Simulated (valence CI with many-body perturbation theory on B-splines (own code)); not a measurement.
From CI to CI+MBPT in Ra⁴⁹⁺

Computed by relativistic CI+MBPT: three valence electrons over a frozen Dirac-Fock core [Kr], radial functions for each j: 9 s, 9 p, 10 d, 8 f, 5 g, 3 h, 1 i, with the one-electron correlation potential Σ1 (screened to all orders), the two-electron term Σ2, the three-electron term Σ3, Breit, model QED; selected single and double excitations, second order for the rest (own B-spline code, finite nucleus).

The last digits are not significant, and no measured levels were compared; by estimate large intervals hold to a few tenths of a per cent, small ones and those within an open d or f shell to about a per cent. Only levels of the ground parity were solved; by the run's estimate the other parity begins above the list, which can be wrong where configurations are misplaced.

Each rung adds one term. CI alone is the Dirac-Coulomb CI over the frozen core; QED comes last and gives the full result, which names the levels. Energies are above (4d3/2^3) J=3/2 on the same rung, in eV.

Levels are named by their leading jj configuration (3d3/2^4 stands for four electrons in 3d with j = 3/2), which in mixed levels can hold well under half, so a name can repeat and another be missing. Letters in brackets count levels of one name in rising energy.

| Level | CI alone | Σ1 | Σ2 | Σ3 | Breit | QED | Full |
| --- | --- | --- | --- | --- | --- | --- | --- |
| (4d3/2^2 4d5/2) J=5/2 [a] | 42.82 | +0.149 | +0.086 | +0.015 | -0.859 | +0.116 | 42.33 |
| (4d3/2^2 4d5/2) J=3/2 | 45.61 | +0.147 | -0.025 | +0.067 | -0.803 | +0.115 | 45.11 |
| (4d3/2^2 4d5/2) J=9/2 | 48.77 | +0.151 | -0.302 | 0.000 | -1.105 | +0.116 | 47.63 |
| (4d3/2^2 4d5/2) J=7/2 | 48.64 | +0.152 | -0.195 | -0.024 | -1.027 | +0.117 | 47.66 |
| (4d3/2^2 4d5/2) J=1/2 | 48.48 | +0.148 | -0.092 | +0.067 | -0.840 | +0.116 | 47.88 |
| (4d3/2^2 4d5/2) J=5/2 [b] | 60.38 | +0.152 | -0.276 | -0.053 | -0.848 | +0.119 | 59.48 |
| (4d3/2 4d5/2^2) J=7/2 [a] | 90.14 | +0.296 | +0.136 | +0.009 | -1.740 | +0.232 | 89.08 |
| (4d3/2 4d5/2^2) J=9/2 | 93.07 | +0.299 | -0.036 | +0.019 | -1.893 | +0.233 | 91.69 |
| (4d3/2 4d5/2^2) J=3/2 [a] | 94.68 | +0.295 | +0.180 | -0.020 | -1.618 | +0.232 | 93.75 |
| (4d3/2 4d5/2^2) J=1/2 | 96.27 | +0.296 | +0.086 | +0.057 | -1.657 | +0.233 | 95.29 |
| (4d3/2 4d5/2^2) J=5/2 [a] | 96.88 | +0.294 | -0.107 | -0.055 | -1.657 | +0.231 | 95.59 |
| (4d3/2 4d5/2^2) J=11/2 | 98.29 | +0.301 | -0.348 | -0.002 | -2.026 | +0.233 | 96.45 |
| (4d3/2 4d5/2^2) J=5/2 [b] | 101.92 | +0.300 | -0.196 | -0.075 | -1.737 | +0.234 | 100.44 |
| (4d3/2 4d5/2^2) J=7/2 [b] | 102.22 | +0.298 | -0.330 | -0.044 | -1.816 | +0.232 | 100.56 |
| (4d3/2 4d5/2^2) J=3/2 [b] | 111.62 | +0.299 | +0.070 | -0.095 | -1.598 | +0.234 | 110.53 |
| (4d5/2^3) J=9/2 | 140.08 | +0.445 | +0.169 | -0.019 | -2.656 | +0.350 | 138.37 |
| (4d5/2^3) J=3/2 | 146.32 | +0.443 | +0.127 | -0.038 | -2.465 | +0.349 | 144.74 |
| (4d5/2^3) J=5/2 | 151.20 | +0.441 | +0.365 | -0.109 | -2.436 | +0.348 | 149.81 |

The middle columns are the shifts that each term adds.

(1) How does the ionisation energy move along the ladder, and which term matters most?

Results:

(1) CI alone 2730.2, + Σ1 2733.3, + Σ2 2735.1, + Σ3 2735.1, + Breit 2732.8, + QED 2733.0 eV. The largest step is Σ1, 3.1 eV. NIST lists 2731 ± 4 eV (theoretical).

Timing: the run behind this took 48 s on one thread of Arm Neoverse V2. The host was shared with other jobs, which can slow a run.
